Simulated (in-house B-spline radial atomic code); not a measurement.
Ionisation energies with and without relativity, with size and susceptibility from the Dirac run. Dirac energy differences include first-order Breit, QED and recoil terms. NIST's values go from ground level to ground level; the uncertainty of those that are theory runs from under 0.1 % in few-electron ions to several per cent in heavy many-electron ones. Computed with a B-spline radial code for spherical atoms: non-relativistic Hartree-Fock and Dirac-Hartree-Fock, averages of the configuration (point nuclei without relativity, finite nuclei with it).

| ion | configuration | configuration after | ionisation non-relativistic (eV) | ionisation Dirac Breit and QED (eV) | tabulated value (eV) | radius at density 0.001 (bohr) | diamagnetic susceptibility (10⁻⁶ cm³/mol) |
| --- | --- | --- | --- | --- | --- | --- | --- |
| F | [He] 2s2 2p5 | [He] 2s2 2p4 | 17.124 | 17.108 | 17.42282 | 3.035 | -8.1 |
| Sc | [Ar] 3d1 4s2 | [Ar] 3d1 4s1 | ? | ? | ? | ? | ? |
| Se | [Ar] 3d10 4s2 4p4 | [Ar] 3d10 4s2 4p3 | 9.940 | 9.906 | 9.752368 | 4.283 | -32.466 |
| Kr | [Ar] 3d10 4s2 4p6 | [Ar] 3d10 4s2 4p5 | ? | ? | ? | ? | ? |
| At | [Xe] 4f14 5d10 6s2 6p5 | [Xe] 4f14 5d10 6s2 6p4 | 9.738 | 9.836 | 9.31751 | 4.668 | -60.812 |
| Hs | [Rn] 5f14 6d6 7s2 | [Rn] 5f14 6d5 7s2 | 12.027 | 8.050 | 7.6 | 4.653 | -66.214 |

Fill in the row of Sc.

ionisation non-relativistic (eV): 5.489; ionisation Dirac Breit and QED (eV): 5.520; tabulated value (eV): 6.56149; radius at density 0.001 (bohr): 5.034; diamagnetic susceptibility (10⁻⁶ cm³/mol): -41.81.

Fill in the row of Kr.

ionisation non-relativistic (eV): 13.268; ionisation Dirac Breit and QED (eV): 13.235; tabulated value (eV): 13.99961; radius at density 0.001 (bohr): 4.017; diamagnetic susceptibility (10⁻⁶ cm³/mol): -30.971.

Time and hardware: 24 timed runs behind this took 0.03 to 2.5 s of wall time each (median 0.46 s), on one thread (processor not recorded).
